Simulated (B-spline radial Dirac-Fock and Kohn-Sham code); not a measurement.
## Auger decay of the N7 hole in Fr²⁺

System: francium as Fr²⁺, [Xe] 4f14 5d10 6s2 6p5.

Input of the calculation (task.json; shells as n, l, electrons):

```json
{"items": [{
  "Z": 87,
  "q": 2,
  "cfg": [[1, 0, 2], [2, 0, 2], [2, 1, 6], [3, 0, 2], [3, 1, 6], [3, 2, 10], [4, 0, 2], [4, 1, 6], [4, 2, 10], [4, 3, 14], [5, 0, 2], [5, 1, 6], [5, 2, 10], [6, 0, 2], [6, 1, 5]],
  "A": 223,
  "rrms": 5.6951,
  "do": ["binding", "quiet", "decay"],
  "holes": ["K", "L1", "L2", "L3", "M1", "M2", "M3", "M4", "M5", "N1", "N2", "N3", "N4", "N5", "N6", "N7"]
}]}
```

Launch: `python xray_run.py task.json out`

Level of theory: a relativistic independent-particle model: LDA orbitals of the hole state, radiative multipoles to third order, Auger rates from the Coulomb interaction with a continuum orbital, Dirac-Fock energies; a B-spline atomic structure program. Kinetic energies are configuration averages from the vacuum level; the two-hole energies are estimated from single-hole states.

| transition | kinetic energy (eV) | width (meV) | share (%) |
| --- | --- | --- | --- |
| N7-O3O4 | – | 8.16 | 7.1 |
| N7-O2P1 | 6.45 | 0.502 | 0.4 |
| N7-O3O5 | – | 26.4 | 23.0 |
| N7-O2P3 | 29.47 | 1.10 | 1.0 |
| N7-O3P1 | – | 5.06 | 4.4 |
| N7-O3P2 | – | 1.49 | 1.3 |
| N7-O3P3 | – | 5.44 | 4.7 |
| N7-O4O4 | 88.47 | 1.86 | 1.6 |
| N7-O4O5 | 93.39 | 23.5 | 20.4 |
| N7-O5O5 | 98.72 | 25.9 | 22.6 |
| N7-O4P1 | 126.5 | 0.466 | 0.4 |
| N7-O5P1 | 131.6 | 2.00 | 1.7 |
| N7-O4P2 | 143.5 | 0.396 | 0.3 |
| N7-O5P2 | 148.4 | 1.61 | 1.4 |
| N7-O4P3 | 149.4 | 3.13 | 2.7 |
| N7-O5P3 | 154.4 | 7.15 | 6.2 |

A dash stands for an energy that rests on an unreliable hole state.

Channels within a few eV of threshold rest on estimated energies and may be closed in reality. The listed channels hold 99 % of the non-radiative rate. Summed by principal shells, of 0.115 eV in all: NOO 74.7 %, NOP 24.8 %, NPP 0.5 %.
